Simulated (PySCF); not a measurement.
The PySCF input:
```python
from pyscf import gto, scf, dft

mol = gto.M(
    atom='''
O     0.00700000    0.37900000   -0.00000000
H    -0.77590000   -0.17530000   -0.00000000
H     0.76890000   -0.20370000    0.00000000
''',
    basis='cc-pvqz',
    spin=2,
    verbose=4,
)

mf = dft.UKS(mol)
mf.xc = 'r2scan'
mf = mf.density_fit(auxbasis='def2-universal-jkfit')
mf.kernel()
```

**Question.** What does this run give for the dipole moment, HOMO energy, Mulliken (on the basis functions themselves) charges in atom order?

**Answer.** 
| Item | Result |
|---|---|
| dipole moment | 0.65 D |
| HOMO energy | -2.53 eV |
| Mulliken (on the basis functions themselves) charges in atom order | O1 0.51, H2 -0.25, H3 -0.25 |

These values belong to the state on which the SCF converged, which isn't shown to be the lowest.
